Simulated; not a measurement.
All-electron atom: neutral bohrium in [Rn] 5f14 6d5 7s2. Method: scalar-relativistic Kohn-Sham, RPBE, spin-polarised, spherical densities, finite nucleus; open shells are filled with parallel spins first (spin-orbit coupling, left out, can overturn this in heavy ions); Fermi nuclear charge, rms radius 5.97 fm (estimated from 0.836 A^(1/3) + 0.57 fm); computed with a radial shooting solver on a logarithmic mesh with Libxc functionals.

Radial electron density D(r) = 4 pi r^2 rho(r):

| r (bohr) | D(r) (e/bohr) | spin D(r) |
|---|---|---|
| 0.0006463 | 31.84 | 0.0000251 |
| 0.0007524 | 37.81 | 0.0000293 |
| 0.000883 | 45.08 | 0.0000342 |
| 0.001036 | 53.43 | 0.0000393 |
| 0.001216 | 62.91 | 0.0000443 |
| 0.001427 | 73.51 | 0.0000487 |
| 0.001661 | 84.56 | 0.0000517 |
| 0.001949 | 97.04 | 0.0000521 |
| 0.002288 | 110.1 | 0.0000478 |
| 0.002685 | 123.3 | 0.0000358 |
| 0.00315 | 135.9 | 0.0000116 |
| 0.003668 | 146.8 | -0.0000281 |
| 0.004304 | 156.0 | -0.0000959 |
| 0.005051 | 162.2 | -0.000201 |
| 0.005927 | 164.6 | -0.000357 |
| 0.0069 | 163.2 | -0.000565 |
| 0.008097 | 158.1 | -0.000856 |
| 0.009502 | 150.7 | -0.00122 |
| 0.01115 | 143.5 | -0.00161 |
| 0.01309 | 139.8 | -0.00191 |
| 0.01523 | 142.5 | -0.00190 |
| 0.01788 | 153.7 | -0.00111 |
| 0.02098 | 172.9 | 0.00128 |
| 0.02462 | 195.6 | 0.00653 |
| 0.02889 | 214.2 | 0.0163 |
| 0.03363 | 220.9 | 0.0314 |
| 0.03947 | 212.9 | 0.0544 |
| 0.04632 | 194.2 | 0.0833 |
| 0.05436 | 177.7 | 0.113 |
| 0.06379 | 176.5 | 0.131 |
| 0.07426 | 192.3 | 0.127 |
| 0.08714 | 213.2 | 0.0895 |
| 0.1023 | 216.8 | 0.0290 |
| 0.12 | 193.8 | -0.0199 |
| 0.1408 | 160.6 | -0.0102 |
| 0.1639 | 145.4 | 0.0690 |
| 0.1924 | 155.0 | 0.176 |
| 0.2258 | 167.6 | 0.208 |
| 0.2649 | 154.1 | 0.117 |
| 0.3109 | 115.1 | 0.00536 |
| 0.362 | 79.92 | 0.0441 |
| 0.4248 | 64.71 | 0.272 |
| 0.4985 | 65.42 | 0.469 |
| 0.585 | 64.05 | 0.370 |
| 0.6865 | 53.89 | 0.0357 |
| 0.7991 | 41.07 | -0.121 |
| 0.9378 | 29.80 | 0.247 |
| 1.101 | 21.65 | 1.14 |
| 1.291 | 15.38 | 2.16 |
| 1.503 | 10.65 | 2.80 |
| 1.764 | 7.025 | 2.91 |
| 2.07 | 4.680 | 2.52 |
| 2.43 | 3.173 | 1.87 |
| 2.851 | 2.094 | 1.19 |
| 3.319 | 1.301 | 0.665 |
| 3.895 | 0.6921 | 0.300 |
| 4.571 | 0.3178 | 0.111 |
| 5.364 | 0.1262 | 0.0331 |
| 6.295 | 0.04162 | 0.00734 |
| 7.329 | 0.01148 | 0.00109 |
| 8.6 | 0.002252 | 0.0000274 |
| 10.09 | 0.0003247 | -0.0000197 |

D(r) has 5 maxima, at r = 0.00602, 0.0336, 0.0967, 0.229, 0.527 bohr, and minima at 0.0133, 0.0594, 0.165, 0.446 bohr, inside which lie 1.78, 10.57, 30.20, 62.92 electrons.

Time and hardware: the calculation behind this needed 0.36 s (wall time) on one thread (processor not recorded).
